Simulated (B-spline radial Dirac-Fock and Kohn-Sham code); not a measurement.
**Auger parameter of hassium: the L3 level and its strongest L3-MM line**

Method: ΔSCF Dirac-Fock with Breit, self-energy and vacuum polarisation, finite nucleus, configuration average. Computed with an atomic code on a B-spline grid. The modified Auger parameter α′ is the binding energy plus the kinetic energy of the Auger electron; it does not depend on the energy zero. For free ions it tends to fall with charge, since less charge screens the final holes.

```
species          configuration  binding 2p3/2 (eV)  Auger line  kinetic (eV)  α′ (eV)
     Hs      [Rn] 5f14 6d6 7s2             24995.3    M4M5 J=4       13316.1  38311.4
     Hs      [Rn] 5f14 6d7 7s1             24993.3    M4M5 J=4       13318.6  38311.9
     Hs  [Rn] 5f14 6d6 7s1 7p1             24997.3    M4M5 J=4       13314.2  38311.5
    Hs⁺      [Rn] 5f14 6d5 7s2             25006.5    M4M5 J=4       13303.4  38309.8
   Hs²⁺      [Rn] 5f14 6d5 7s1             25016.4    M4M5 J=4       13292.4  38308.8
   Hs³⁺      [Rn] 5f14 6d4 7s1             25029.8    M4M5 J=4       13277.8  38307.7
   Hs⁴⁺          [Rn] 5f14 6d4             25041.4    M4M5 J=4       13265.5  38306.9
   Hs⁵⁺          [Rn] 5f14 6d3             25056.7    M4M5 J=4       13249.3  38305.9
   Hs⁶⁺          [Rn] 5f14 6d2             25072.8    M4M5 J=4       13232.3  38305.2
   Hs⁷⁺          [Rn] 5f14 6d1             25089.8    M4M5 J=4       13214.7  38304.5
```

Timing: 3 of the runs behind this took 46 to 73 s of wall time each, on one thread of various AMD EPYC, Arm Neoverse and Intel Xeon processors. The hosts were shared, so the times are rough.
